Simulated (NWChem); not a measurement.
```csv
,SMILES,formula,geometry optimised at
A,[OH][AlH][Br],AlH2OBr,PBE0/def2-SVP
B,[OH][AlH][Cl],AlH2OCl,PBE0/def2-SVP
C,[GeH3][Mg][F],MgGeH3F,PBE0/def2-SVP
D,[OH][AlH][I],AlH2OI,PBE0/def2-SVP
```

Task: Rank by static isotropic polarisability, lowest first, as NWChem gives it at B3LYP/def2-SVPD; def2 core potentials past Kr. Flexible species stand in one conformer each, which need not be the lowest.

Result: B (44.0 bohr³), A (52.3 bohr³), C (64.3 bohr³), D (66.9 bohr³)
